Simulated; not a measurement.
The numbers below are computed, except where a source is named.
Species: Rn. Configuration: [Xe] 4f14 5d9 6s2 6p6 5f1 (not the ground configuration). Code: a radial shooting solver on a logarithmic mesh with Libxc functionals. Model: Dirac Kohn-Sham, PBEsol, spin-unpolarised, spherical densities, point nucleus; open shells fill j = l - 1/2 first.

Normalised radial functions P(r) = r R(r) (large component), r in bohr:

```
   r/bohr * 6p1/2, o 7s1/2, + 5f5/2 (the largest magnitude, 0.8, reaches the edge; | marks zero, & curves that meet)
0.0005825                             &
0.0008349                             &
 0.001206                             &o
 0.001729                             &o
 0.002478                             +&
 0.003581                             +&
 0.005132                             +&
 0.007356                             +o*
  0.01054                             +o *
  0.01523                             &   *
  0.02184                            o+   *
   0.0313                           o +    *
  0.04522                           o +  *
  0.06481                            *&
   0.0929                       *     + o
   0.1342                        *    + o
   0.1924                            o+  *
   0.2758                         o   +        *
   0.3953                             &*
   0.5711                *            +    o
   0.8186                    *        + o
    1.173                      o      +            *
    1.695                      o     +|                          *
     2.43                            +|    o                *
    3.483                            +|         *     o
    5.032                           + | *             o
    7.212                          +  *        o
    10.34                       +     *  o
    14.82                    +        &
    21.41                     +       &
    30.69                           + &
    43.98                             &
```

6p1/2: eigenvalue -18.691 eV, 4 radial nodes at r = 0.0585, 0.172, 0.407, 0.959 bohr, <r> = 2.08 bohr, 90 % of the charge inside 3.03 bohr. 7s1/2 (empty): eigenvalue -4.143 eV, 6 radial nodes at r = 0.0173, 0.0702, 0.180, 0.401, 0.879, 2.14 bohr, <r> = 4.91 bohr, 90 % of the charge inside 7.20 bohr. 5f5/2: eigenvalue -0.426 eV, 1 radial node at r = 0.518 bohr, <r> = 17.3 bohr, 90 % of the charge inside 24.0 bohr.

Cost: the calculation behind this took 0.28 s (wall time) on one thread (processor not recorded).
